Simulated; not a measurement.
Reactions of C4H11N (`CNC(C)C`).

Gas-phase electronic energies from the program, PBE0-D4/def2-TZVP geometries. CCSD(T)/CBS adds triple-zeta CCSD(T) − MP2 to the extrapolated MP2 energy (def2 sets, frozen cores). This one scheme is used for every species. DFT in def2-TZVPP. Elements past krypton have def2 core potentials. For Ga, Mo, Sb, Sn, Zr outer-core shells are correlated without core-valence functions, which leaves a few kJ/mol of doubt a bond. Scalar relativity is left out up to krypton. One conformer a species, not always the lowest.

```csv
reaction,MP2/CBS(def2) (kJ/mol),PBE-D4 (kJ/mol)
`CNC(C)C` + `[NH2][SbH][OH]` → `C[O][SbH][NH2]` + ethylmethylamine,64,51
`CNC(C)C` + `C[CH](C)[Ga]([OH])[SH]` → `CC(C)[O][Ga]([SH])[CH](C)C` + CH₃NH₂,25,17
`CNC(C)C` + H₂ → ethylmethylamine + CH₄,-56,-62
`CNC(C)C` + `NC(O)(F)F` → `COC(N)(F)F` + `CC(C)N`,15,14
`CNC(C)C` + `C[NH][SnH2][OH]` → `C[N](C)[SnH2][OH]` + ethylmethylamine,37,32
`CNC(C)C` + `[OH][Zr]([OH])([OH])[Cl]` → `CC(C)[O][Zr]([OH])([OH])[Cl]` + CH₃NH₂,3,-1
`CNC(C)C` + `[OH][Mo]([F])(=[S])([Cl])[Cl]` → `C[O][Mo]([F])(=[S])([Cl])[Cl]` + `CC(C)N`,-15,-11
```

(1) Give the CCSD(T)/CBS values in the same order. (Best estimate.)

Largest T1 diagnostic: 0.024, for `C[O][Mo]([F])(=[S])([Cl])[Cl]`.

Answers

(1) The calculation gave: 59, 20, -60, 12, 36, 0, -12 kJ/mol.

Wall-clock times of runs on species here: CCSD(T)/def2-TZVPP single point (18 runs), 0.1 s to 9.6 min each. They ran on 2 to 8 threads of various AMD EPYC, Arm Neoverse and Intel Xeon processors (where recorded), plus one NVIDIA H100 GPU for 5 of the runs. Some shared hosts and GPUs; development build.
